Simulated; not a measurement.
The uranium ion U6+, 86 electrons, occupied as [Rn] (the NIST ground configuration).

Calculated with a radial shooting solver on a logarithmic mesh with Libxc functionals: scalar-relativistic Kohn-Sham, LDA (Slater exchange, Perdew-Wang correlation), spin-unpolarised, spherical densities, point nucleus.

Energy parts (hartree):
part                       energy
total                 -27958.4169
kinetic                32918.4546
electron-nucleus      -70588.4847
Hartree                10166.8373
exchange-correlation    -455.2241

Orbitals (lengths in bohr, moments of r in powers of bohr):
| orbital | occ. | eigenvalue (hartree) | <r> |
|---|---|---|---|
| 1s | 2 | -4266.593 | 0.01364 |
| 2s | 2 | -800.0734 | 0.05730 |
| 2p | 6 | -664.9667 | 0.05341 |
| 3s | 2 | -204.1230 | 0.1479 |
| 3p | 6 | -166.6440 | 0.1522 |
| 3d | 10 | -134.1966 | 0.1384 |
| 4s | 2 | -54.08126 | 0.3202 |
| 4p | 6 | -41.84026 | 0.3451 |
| 4d | 10 | -29.55564 | 0.3581 |
| 4f | 14 | -16.53065 | 0.3544 |
| 5s | 2 | -14.18532 | 0.6648 |
| 5p | 6 | -10.37031 | 0.7471 |
| 5d | 10 | -6.35054 | 0.8697 |
| 6s | 2 | -4.22422 | 1.391 |
| 6p | 6 | -3.17082 | 1.629 |

The highest occupied level is 6p at -86.282 eV. Summed over all electrons, <r^2> = 40.35 bohr^2, which gives a Langevin (diamagnetic) susceptibility term of -32 x 10^-6 cm^3/mol. For comparison, the ionisation energy in NIST's Atomic Spectra Database is 89 eV (theoretical). In exact Kohn-Sham theory the highest level is minus the ionisation energy, but local and semilocal functionals leave it too shallow, through self-interaction and a potential that decays too fast; potentials with the right tail come closer.

Beside tabulated values, note that scalar-relativistic runs lack spin-orbit coupling.

Run time: the run behind this took 0.2 s (wall time) on one thread (processor not recorded).
